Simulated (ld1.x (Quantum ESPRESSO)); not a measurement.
**hafnium: RRKJ pseudisation with PBE, fully relativistic reference atom.**

Input for ld1.x (Quantum ESPRESSO) 7.5:

```
&input
   title='Hf', zed=72., rel=2, dft='PBE', iswitch=3,
   config='[Xe] 4f14 5d2 6s1 6p1', rel_dist='average',
   nld=5, rlderiv=3.40, eminld=-2.0, emaxld=5.0, deld=0.02
 /
 &inputp
   pseudotype=2, tm=.false., lloc=-1, rcloc=2.25,
   nlcc=.false.,
   file_pseudopw='Hf.UPF', file_wfcaegen='ae.wfc', file_wfcncgen='nc.wfc', file_beta='beta', file_chi='chi'
 /
3
6S  1  0   1.00   0.00  3.00  3.00  0.0
6P  2  1   1.00   0.00  3.15  3.15  0.0
5D  3  2   2.00   0.00  2.40  2.40  0.0
 &test
   configts(1)='5d2 6s1 6p1'
 /
```

Command:

```bash
ld1.x < Hf.in > Hf.out
```

Output (shortened: banner, matrices, multipoles, cross overlaps and the repeated all-electron block are left out):

```
[... start of the log left out ...]
     s(5D/5D) =  1.000000  <r> =   2.4532  <r2> =    7.4683  r(max) =   1.7089
     s(6S/6S) =  1.000000  <r> =   3.3813  <r2> =   13.0170  r(max) =   2.8529
     s(6P/6P) =  1.000000  <r> =   4.5557  <r2> =   24.0305  r(max) =   3.7093
     s(6P/6P) =  1.000000  <r> =   4.9961  <r2> =   28.9106  r(max) =   4.0484

     ------------------------ End of All-electron run ------------------------

     --------------------- Generating NC pseudopotential ---------------------

      Generating local potential from pseudized AE potential:
      Matching radius rcloc =   2.2500

      Local pseudo, rcloc= 2.278 Estimated cut-off energy=     4.78 Ry

     Fully relativistic calculation: |psi|^2

     Wfc 6S LC norm =  0.99995840 SC norm =  0.00004002 missing  0.00000158

     Wfc 6P LC norm =  0.99997825 SC norm =  0.00002161 missing  0.00000013

     Wfc 6P LC norm =  0.99998187 SC norm =  0.00001551 missing  0.00000262

     Wfc 5D LC norm =  0.99990739 SC norm =  0.00009259 missing  0.00000002

     Wfc 5D LC norm =  0.99991533 SC norm =  0.00008293 missing  0.00000174

      Wfc   6S  rcut= 2.999  Estimated cut-off energy=       13.80 Ry
     l=   0 Node at 0.99833527
      This function has    1 nodes for 0 < r <    2.999

 %%%%%%%%%%%%%%%%%%%%%%%%%%%%%%%%%%%%%%%%%%%%%%%%%%%%%%%%%%%%%%%%%%%%%%%%%%%%%%
     Error in routine compute_phi (1):
     phi has nodes before r_c
 %%%%%%%%%%%%%%%%%%%%%%%%%%%%%%%%%%%%%%%%%%%%%%%%%%%%%%%%%%%%%%%%%%%%%%%%%%%%%%

     stopping ...
```

The run stopped because the RRKJ expansion in Bessel functions gave a pseudo-wave with a node inside its radius.

The run took about 0.2 s on one core of a shared server CPU.
